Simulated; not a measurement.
Reactions of `O[SiH2]OCF`.

Isolated molecules relaxed with PBE0-D4/def2-TZVP; ΔE leaves out vibrations. CCSD(T)/CBS is the MP2 limit (def2-TZVPP, def2-QZVPP) plus CCSD(T) − MP2 in def2-TZVPP, frozen cores. This one scheme is used for every species. Functionals use def2-TZVPP. Elements past krypton have def2 core potentials. For Sn outer-core shells are correlated without core-valence functions, which leaves a few kJ/mol of doubt a bond. One conformer a species, not always the lowest.

```tsv
reaction	PBE-D4 (eV)	ωB97X-V (eV)	ωB97M-V (eV)	CCSD(T)/CBS(def2) (eV)
`O[SiH2]OCF` + `[SiH3][SnH3]` → `O[SiH2][SnH2][SiH3]` + `OCF`	0.66	0.90	0.92	0.85
`O[SiH2]OCF` + `SS` → `O[SiH2]SS` + `OCF`	0.20	0.38	0.36	0.36
`O[SiH2]OCF` + orthosilicic acid → `O[SiH2]O[Si](O)(O)O` + `OCF`	-0.29	-0.30	-0.30	-0.30
`O[SiH2]OCF` + `O[SiH]1C=C1` → `O[SiH2]O[SiH]1C=C1` + `OCF`	-0.18	-0.19	-0.18	-0.20
`O[SiH2]OCF` + `N[Si](O)(Cl)Cl` → `O[SiH2]N[Si](O)(Cl)Cl` + `OCF`	0.21	0.28	0.27	0.27
`O[SiH2]OCF` + `N[SiH2]N` → `N[SiH2]N[SiH2]O` + `OCF`	0.23	0.30	0.29	0.28
`O[SiH2]OCF` + `C#CCS` → `C#C[SiH2]O` + `FCOCS`	1.07	1.13	1.15	1.15
`O[SiH2]OCF` + `SS` → `FCSS` + `O[SiH2]O`	-0.31	-0.21	-0.24	-0.27
`O[SiH2]OCF` + `N[SiH2]F` → `FCN[SiH2]F` + `O[SiH2]O`	-0.17	-0.13	-0.14	-0.16
```

Largest T1 diagnostic: 0.013, for `[SiH3][SnH3]`.

Wall-clock times of runs on species here: PBE0-D4/def2-TZVP vibrational analysis (13 runs), 11 s to 4.1 min each. They ran on 2 to 4 threads of various AMD EPYC, Arm Neoverse and Intel Xeon processors (where recorded). Some shared hosts; development build.
